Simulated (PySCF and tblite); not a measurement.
Results of a calculation; reference values are marked as such.
5 regioisomers of C5H5BrO2Si:

```json
{"isomer": "A", "SMILES": "[O:1]=[c:2]1[o:3][cH:4][c:5]([Br:6])[cH:7][c:8]1[SiH3:9]"}
{"isomer": "B", "SMILES": "[O:1]=[c:2]1[cH:3][cH:4][c:5]([SiH3:6])[c:7]([Br:8])[o:9]1"}
{"isomer": "C", "SMILES": "[O:1]=[c:2]1[o:3][cH:4][cH:5][c:6]([SiH3:7])[c:8]1[Br:9]"}
{"isomer": "D", "SMILES": "[O:1]=[c:2]1[cH:3][c:4]([SiH3:5])[cH:6][c:7]([Br:8])[o:9]1"}
{"isomer": "E", "SMILES": "[O:1]=[c:2]1[o:3][c:4]([Br:5])[cH:6][cH:7][c:8]1[SiH3:9]"}
```

Protocol: conformer search, at most 2 conformers an isomer, GFN2-xTB geometries, energies PBE0/pcSseg-1 (D3(BJ) added where defined), weights at 298.15 K with GFN2-xTB thermal terms. Programs: PySCF with density fitting and tblite.

Question: Rank the isomers by free energy at 298.15 K.

Answer: 
```csv
isomer,ΔG (kcal/mol),"ΔE, lowest conformer",conformers,largest weight %,rms dipole (D)
E,0.0,0.0,1,100,4.13
B,0.4,0.3,1,100,4.36
A,1.5,1.5,1,100,2.98
D,2.2,2.6,1,100,4.59
C,2.6,2.3,1,100,4.92
```

Time and hardware: the calculation behind this (14 atoms in its input) took 3.9 min of wall time on one thread of AMD EPYC 7B13, with a peak memory of 1.1 GiB. The host was shared, so the time is rough.
